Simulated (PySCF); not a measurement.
# 31P shifts, computed and measured

Computed: GIAO PBE0/pcSseg-2, gas phase, PySCF SCF with an in-house response code, geometries PBE0-D3(BJ)/def2-SVP, one conformer, no vibrational averaging, against isolated H3PO4 at the same level. Measured: against 85 % H3PO4, in the medium listed. The two scales can differ by a constant.

```csv
compound (atom-mapped SMILES),atom,computed / ppm,measured / ppm,medium
[CH3:1][CH2:2][CH2:3][CH2:4][P:5]([CH2:6][CH2:7][CH2:8][CH3:9])[CH2:10][CH2:11][CH2:12][CH3:13],P5,-57.8,-32.5,not stated
[O:1]=[P:2]([C:3]1=[CH:4][CH2:5][CH2:6][CH2:7][CH2:8]1)([c:9]1[cH:10][cH:11][cH:12][cH:13][cH:14]1)[c:15]1[cH:16][cH:17][cH:18][cH:19][cH:20]1,P2,3.1,28.9,CDCl3
[O:1]=[P@@:2]1([c:3]2[cH:4][cH:5][cH:6][cH:7][cH:8]2)[C:9]([C:10]2=[CH:11][CH2:12][CH2:13][CH2:14][CH2:15]2)=[CH:16][c:17]2[cH:18][cH:19][cH:20][cH:21][c:22]21,P2,17.5,39.1,CDCl3
[O:1]=[P:2]([c:3]1[cH:4][cH:5][cH:6][cH:7][cH:8]1)([c:9]1[cH:10][cH:11][cH:12][cH:13][cH:14]1)[c:15]1[cH:16][cH:17][cH:18][cH:19][cH:20]1,P2,3.3,29.7,CDCl3
[CH3:1][c:2]1[cH:3][c:4]([CH3:5])[c:6]([P@:7]([CH3:8])(=[O:9])[c:10]2[cH:11][cH:12][cH:13][cH:14][cH:15]2)[c:16]([CH3:17])[cH:18]1,P7,11.7,34.6,CDCl3
```

Q: Give computed and measured shifts for these two.

```
                                                                compound (atom-mapped SMILES)  atom
  [CH3:1][O:2][P:3](=[O:4])([O:5][CH3:6])[O:7][CH2:8][CH2:9][CH2:10][C@H:11]([CH3:12])[OH:13]    P3
[CH3:1][P:2]([c:3]1[cH:4][cH:5][cH:6][cH:7][cH:8]1)[c:9]1[cH:10][cH:11][cH:12][cH:13][cH:14]1    P2
```

A: 
| compound (atom-mapped SMILES) | atom | computed / ppm | measured / ppm | medium |
| --- | --- | --- | --- | --- |
| [CH3:1][O:2][P:3](=[O:4])([O:5][CH3:6])[O:7][CH2:8][CH2:9][CH2:10][C@H:11]([CH3:12])[OH:13] | P3 | -3.4 | 1.25 | DMSO-d6 |
| [CH3:1][P:2]([c:3]1[cH:4][cH:5][cH:6][cH:7][cH:8]1)[c:9]1[cH:10][cH:11][cH:12][cH:13][cH:14]1 | P2 | -41.5 | -28 | not stated |

Q: How well does this level do over the whole set?

A: Computed less measured averages -20.0 ppm, and the scatter about that mean is 7.5 ppm (rms) over 7 compounds.

Measured values: B. Maryasin, H. Zipse, Phys. Chem. Chem. Phys. 13 (2011) 5150; E. Pretsch, P. Bühlmann, M. Badertscher, Structure Determination of Organic Compounds, 4th ed., Springer 2009; NMR Tables: representative 31P chemical shifts referenced to 85 % H3PO4; supporting information or article, doi 10.1039/c1cc14856g; supporting information or article, doi 10.1039/d3ra02293e; supporting information or article, doi 10.1039/d4qo00552j; supporting information or article, doi 10.1039/d4qo01638f.

Run times: 7 timed runs behind this (PBE0/pcSseg-2 NMR shielding; inputs of 27 to 41 atoms) took 40 s to 5.8 min of wall time each (median 2.7 min), on 2 to 4 threads of various AMD EPYC and Arm Neoverse processors. The hosts were shared with other jobs.
